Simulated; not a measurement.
Values are calculated unless marked as measured or tabulated.
Task: Md, configuration [Xe] 4f14 5d10 5f13 6s1 6p6 7s2 6d1 (not the ground configuration). Code: a radial shooting solver on a logarithmic mesh with Libxc functionals. Model: Dirac Kohn-Sham, BLYP, spin-unpolarised, spherical densities, point nucleus; open shells fill j = l - 1/2 first.

Spin-orbit splittings of the eigenvalues, e(l+1/2) - e(l-1/2), with zeta = 2 splitting/(2l+1) and mean radii in bohr:

| shell | occ. | splitting (eV) | zeta (eV) | <r> j=l-1/2 | <r> j=l+1/2 |
|---|---|---|---|---|---|
| 2p | 6 | 6172 | 4114 | 0.03875 | 0.05031 |
| 3p | 6 | 1457 | 971.2 | 0.1188 | 0.1394 |
| 3d | 10 | 277.0 | 110.8 | 0.1196 | 0.1255 |
| 4p | 6 | ? | ? | 0.2712 | 0.3104 |
| 4d | 10 | 69.93 | 27.97 | 0.3037 | 0.3149 |
| 4f | 14 | 19.54 | 5.582 | 0.2971 | 0.3024 |
| 5p | 6 | 103.8 | 69.22 | 0.5723 | 0.6547 |
| 5d | 10 | 15.26 | 6.102 | 0.7139 | 0.7419 |
| 5f | 13 | 2.201 | 0.6290 | 1.044 | 1.084 |
| 6p | 6 | 16.16 | 10.77 | 1.360 | 1.643 |
| 6d | 1 | 0.6005 | 0.2402 | 3.078 | 3.517 |

Estimate the 4p splitting.

Result: 397.3 eV (zeta = 264.8 eV).

Timing: the run behind this took 0.34 s on one thread (processor not recorded).
